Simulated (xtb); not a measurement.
C4H9Te, charge +1, singlet, geometry from GFN2-xTB (a state made from the parent by changing its charge), atoms displaced at random by about 0.1 Å a coordinate; GFN2-xTB (xtb).

Input for xtb:
```
$ xtb mol.xyz --gfn 2 --chrg 1 --opt --json

# file mol.xyz
14

C     -1.30683837     1.09629860    -1.60613054
C     -0.69627635    -0.11866617    -1.09466199
C      0.57561379    -0.64805008    -1.62356803
C     -1.80411409    -1.23336046    -0.85235084
Te     0.39979101     0.16679977     0.88632936
H     -1.97139960     1.47169523    -1.13242815
H     -1.67831328     0.87774857    -2.71450268
H     -0.50792203     1.92874304    -1.68794848
H      1.27726994    -0.52911614    -0.71322018
H      0.65437109    -1.72099718    -1.79027686
H      0.93881768     0.10079489    -2.16224037
H     -2.65997053    -0.97509976    -0.57088024
H     -1.33005082    -1.95679754    -0.44095623
H     -2.25206937    -1.38950174    -1.89376546
```

Question: Write the output that xtb gives for this input, abridged.

Answer: 
```
   ID    Z sym.   atoms
    1    6 C      1-4
    2   52 Te     5
    3    1 H      6-14

           -------------------------------------------------
          |                Calculation Setup                |
           -------------------------------------------------

molecular fragmentation (1/2 indicates fragments):
11111111112111
# atoms in fragment 1/2:    13     1
 fragment masses (1/2) :      183.71        1.01
CMA distance (Bohr)    :   4.821
constraining FC (au)   :  0.0500

           -------------------------------------------------
          |                 G F N 2 - x T B                 |
           -------------------------------------------------

          ...................................................
          :                      SETUP                      :
          :.................................................:
          :  # basis functions                  35          :
          :  # atomic orbitals                  34          :
          :  # shells                           20          :
          :  # electrons                        30          :
          :  max. iterations                   250          :
          :  Hamiltonian                  GFN2-xTB          :
          :  restarted?                      false          :
          :  GBSA solvation                  false          :
          :  PC potential                    false          :
          :  electronic temp.          300.0000000     K    :
          :  accuracy                    1.0000000          :
          :  -> integral cutoff          0.2500000E+02      :
          :  -> integral neglect         0.1000000E-07      :
          :  -> SCF convergence          0.1000000E-05 Eh   :
          :  -> wf. convergence          0.1000000E-03 e    :
          :  Broyden damping             0.4000000          :
          :  net charge                          1          :
          :  unpaired electrons                  0          :
          ...................................................

 iter      E             dE          RMSdq      gap      omega  full diag
   1    -15.6806709 -0.156807E+02  0.645E+00    1.80       0.0  T
   2    -15.2024767  0.478194E+00  0.153E+01    0.43       1.0  T
   3    -15.2623088 -0.598321E-01  0.148E+01    0.47       1.0  T
   4    -15.7382966 -0.475988E+00  0.912E+00    0.90       1.0  T
   5    -15.7945809 -0.562843E-01  0.487E+00    1.23       1.0  T
[...]
 * total energy  :   -15.7235725 Eh     change       -0.9147806E-01 Eh
 * total energy  :   -15.7414255 Eh     change       -0.1785295E-01 Eh
 * total energy  :   -15.7442123 Eh     change       -0.2786876E-02 Eh
 * total energy  :   -15.7445888 Eh     change       -0.3764203E-03 Eh
 * total energy  :   -15.7448338 Eh     change       -0.2450412E-03 Eh
 * total energy  :   -15.7449178 Eh     change       -0.8401835E-04 Eh
 * total energy  :   -15.7449486 Eh     change       -0.3082495E-04 Eh
 * total energy  :   -15.7449608 Eh     change       -0.1217252E-04 Eh
 * total energy  :   -15.7449699 Eh     change       -0.9059445E-05 Eh
 * total energy  :   -15.7449777 Eh     change       -0.7811826E-05 Eh
 * total energy  :   -15.7449827 Eh     change       -0.5063185E-05 Eh
 * total energy  :   -15.7449845 Eh     change       -0.1706464E-05 Eh
   *** GEOMETRY OPTIMIZATION CONVERGED AFTER 13 ITERATIONS ***
         :: total energy             -15.744984452436 Eh    ::
[...]

 Mol. C6AA /au·bohr⁶  :       2500.554175
 Mol. C8AA /au·bohr⁸  :     116739.294497
 Mol. α(0) /au        :         81.730664

Wiberg/Mayer (AO) data.
largest (>0.10) Wiberg bond orders for each atom

 ---------------------------------------------------------------------------
     #   Z sym  total        # sym  WBO       # sym  WBO       # sym  WBO
 ---------------------------------------------------------------------------
     1   6 C    3.975 --     2 C    1.035     6 H    0.962     8 H    0.961
                             7 H    0.938
     2   6 C    3.932 --     4 C    1.036     1 C    1.035     3 C    1.013
                             5 Te   0.812
     3   6 C    3.942 --     2 C    1.013    10 H    0.935    11 H    0.934
                             9 H    0.649     5 Te   0.372
     4   6 C    3.975 --     2 C    1.036    12 H    0.963    13 H    0.961
                            14 H    0.938
     5  52 Te   1.736 --     2 C    0.812     3 C    0.372     9 H    0.294
     6   1 H    0.988 --     1 C    0.962
     7   1 H    0.987 --     1 C    0.938
     8   1 H    0.991 --     1 C    0.961
     9   1 H    0.962 --     3 C    0.649     5 Te   0.294
    10   1 H    0.978 --     3 C    0.935
    11   1 H    0.978 --     3 C    0.934
    12   1 H    0.988 --     4 C    0.963
    13   1 H    0.991 --     4 C    0.961
    14   1 H    0.987 --     4 C    0.938
 ---------------------------------------------------------------------------

Topologies differ in total number of bonds
Writing topology from bond orders to xtbtopo.mol

molecular dipole:
                 x           y           z       tot (Debye)
 q only:       -0.404      -0.498      -1.940
   full:       -0.195      -0.404      -1.476       3.921
molecular quadrupole (traceless):
                xx          xy          yy          xz          yz          zz
 q only:        0.930      -0.252      -3.119       2.503       1.174       2.189
  q+dip:        0.222      -0.246      -3.381       2.282       1.640       3.159
   full:        0.223      -1.276      -5.569       1.125       3.478       5.346

optimized geometry written to: xtbopt.xyz

           -------------------------------------------------
          | TOTAL ENERGY              -15.744984452436 Eh   |
          | GRADIENT NORM               0.000484160037 Eh/α |
          | HOMO-LUMO GAP               2.033406750687 eV   |
           -------------------------------------------------

normal termination of xtb
```
